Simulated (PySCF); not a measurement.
# Excitation energy of Es⁺ by level of theory

Es⁺ [Rn] 5f11 7s1 (high-spin determinant) → Es⁺ [Rn] 5f10 6d1 7s1 (high-spin determinant), as a difference of total energies. Calculation: PySCF 2.14, in cc-pVDZ-X2C (9s8p6d4f1g, 100 functions); scalar relativity by spin-free X2C-1e. Correlated levels: valence: [Xe] 4f14 5d10 frozen. The calculations carry no spin-orbit coupling.

```tsv
method	excitation energy (eV)
UHF	1.372
MP2 (valence)	4.026
SCS-MP2 (valence)	3.982
CCSD (valence)	3.253
CCSD(T) (valence)	3.384
```

Problem. How much does correlation contribute at CCSD(T) (valence)?

Solution. 3.384 − (1.372) = 2.012 eV, measured against UHF.

A first-order spin-orbit estimate (lowest level to lowest level, LS coupling) adds 0.250 eV.

One determinant can mix LS terms or lose the atom's symmetry, so its energy needn't be that of a pure term.
